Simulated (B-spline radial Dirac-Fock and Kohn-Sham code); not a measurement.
## Am⁶⁹⁺: scattering cross sections and density moments

System: the Am⁶⁹⁺ ion in the configuration [Ar] 3d8.

Input of the calculation (task.json; shells as n, l, electrons):

```json
{"items": [{
  "Z": 95,
  "q": 69,
  "cfg": [[1, 0, 2], [2, 0, 2], [2, 1, 6], [3, 0, 2], [3, 1, 6], [3, 2, 8]],
  "A": 243,
  "rrms": 5.9048,
  "do": ["scatter"],
  "s": [0.0, 0.05, 0.1, 0.15, 0.2, 0.25, 0.3, 0.35, 0.4, 0.45, 0.5, 0.6, 0.7, 0.8, 0.9, 1.0, 1.1, 1.2, 1.4, 1.6, 1.8, 2.0, 2.5, 3.0, 3.5, 4.0, 5.0, 6.0],
  "pz": [0, 0.1, 0.14, 0.19, 0.27, 0.37, 0.52, 0.72, 1.0, 1.4, 1.9, 2.7, 3.7, 5.1, 7.1, 9.9, 14.0, 19.0, 27.0, 37.0, 51.0],
  "hv_scatter": [1000, 2000, 17479.3, 20000, 30000, 50000, 100000, 500000]
}]}
```

Command: `python xray_run.py task.json out`

The computed values come from a radial atomic solver: relativistic Hartree-Fock (Dirac-Fock) wave functions, averaged over the configuration.

```
Sum of ⟨r⟩                          : 2.555 bohr
Sum of ⟨r²⟩                         : 0.3532 bohr²
Sum of ⟨1/r⟩                        : 650.84 per bohr
Langevin diamagnetic susceptibility : -0.280 × 10⁻⁶ cm³/mol
Lamb shielding (α²/3)Σ⟨1/r⟩         : 11550 ppm
```

Coherent scattering is the Thomson cross section weighted by f₀², without anomalous dispersion; incoherent scattering is Klein-Nishina weighted by S. The Lamb formula is the non-relativistic shielding expression. Electron correlation is left out. A dash stands where the photon energy is too low for the approximation behind that column; near and below the binding energies the other columns are rough too.

```csv
hν (keV),coherent (b),incoherent (b),incoherent per electron (b)
1,449.4,–,–
2,448.5,–,–
17.4793,373.2,–,–
20,354.0,–,–
30,276.5,–,–
50,162.5,4.907,0.189
100,63.53,7.364,0.283
500,4.205,6.862,0.264
```

Incoherent scattering overtakes coherent scattering between 100 and 500 keV.
